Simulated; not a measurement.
Consider the formal exchange of groups at the Si–C bond: `C[SiH](O)[SiH2]O` + `CCCF` → `O[SiH2][SiH](O)F` + `CCCC`.

Program: an electronic-structure code. Geometries: PBE0-D4/def2-TZVP. ΔE: electronic, gas phase. CBS: MP2 limit from def2 TZ/QZ plus the TZ coupled-cluster correction, frozen cores. Functionals use def2-TZVPP. Each species was taken in one conformer, which may not be the lowest.

`C[SiH](O)[SiH2]O`:

Z-matrix (Å, degrees):
```
C
Si 1 1.861
H 1 1.093 2 110.6
H 1 1.093 2 110.2 3 -119.3
H 1 1.092 2 111.2 3 120.6
O 2 1.656 1 108.8 3 177.2
Si 2 2.354 1 114.6 3 -66.5
H 2 1.494 1 108.7 3 56.6
H 6 0.961 2 114.6 1 145.5
O 7 1.667 2 100.3 1 -139.8
H 7 1.493 2 115.3 1 101.1
H 7 1.495 2 113.9 1 -22.1
H 10 0.958 7 118.3 2 178.8
```

`CCCF`:

```xyz
11

C    -0.719    1.045   -0.224
C    -0.372   -0.295    0.402
C     0.932   -0.862   -0.097
F     1.984   -0.021    0.236
H     0.059    1.782   -0.019
H    -1.662    1.431    0.168
H    -0.819    0.958   -1.309
H    -0.319   -0.204    1.492
H    -1.154   -1.032    0.188
H     0.930   -0.964   -1.188
H     1.141   -1.839    0.350
```

`O[SiH2][SiH](O)F`:

```xyz
10

O    -0.510   -1.699   -0.034
Si    0.848   -0.762    0.183
Si   -0.109    1.377   -0.022
O    -1.542    1.147   -0.775
F    -0.324    1.991    1.441
H    -0.427   -2.651    0.032
H     1.869   -1.045   -0.866
H     1.484   -1.028    1.504
H     0.638    2.399   -0.788
H    -1.927    0.271   -0.674
```

`CCCC`:

```xyz
14

C     0.320    1.640   -0.999
C    -0.349    0.674   -0.037
C     0.348   -0.675    0.036
C    -0.320   -1.639    1.000
H     0.339    1.234   -2.015
H    -0.200    2.600   -1.035
H     1.356    1.834   -0.705
H    -1.394    0.522   -0.334
H    -0.383    1.116    0.965
H     1.393   -0.522    0.332
H     0.381   -1.117   -0.966
H    -1.356   -1.832    0.709
H    -0.335   -1.234    2.016
H     0.199   -2.600    1.034
```

(1) Is it downhill or uphill in electronic energy at CCSD(T)/CBS, and by how much? (Best estimate.)

(2) What do these levels give: PBE-D4, r2SCAN-D4, HF/def2-QZVPP, SCS-MP2/def2-QZVPP, HF/CBS(def2), MP2/CBS(def2)? (Estimate.)

Largest T1 diagnostic among the species: 0.012.

Answers

(1) Computed: Downhill: ΔE = -1.91 eV.

(2) The calculation gave: PBE-D4 -1.71, r2SCAN-D4 -1.80, HF/def2-QZVPP -1.93, SCS-MP2/def2-QZVPP -1.96, HF/CBS(def2) -1.93, MP2/CBS(def2) -2.00 eV.

From PBE to PBE0 (25 % exact exchange), in def2-TZVPP and without D4, ΔE moves by −0.05 eV.

Wall times of runs on species here (10 to 14 atoms): PBE-D4/def2-TZVPP single point (4 runs), 1.7 to 3.2 s each on 2 to 4 threads; PBE0-D4/def2-TZVPP single point (4 runs), 1.7 to 3.9 s each on 2 to 4 threads; r2SCAN-D4/def2-TZVPP single point (4 runs), 2.6 to 5.5 s each on 2 to 4 threads; PBE0-D4/def2-TZVP relaxation (4 runs), 10 to 71 s each on 2 to 4 threads; CCSD(T)/def2-TZVPP single point (4 runs), 4.7 s to 4.4 min each on 2 to 4 threads, plus one NVIDIA H100 GPU for one of the runs; PBE0-D4/def2-TZVP vibrational analysis (3 runs), 71 s to 3.1 min each on 2 to 4 threads. They ran on Arm Neoverse V2 or Intel Xeon Platinum 8175M (where recorded). Some hosts and some GPUs were shared, and the program was a development build.
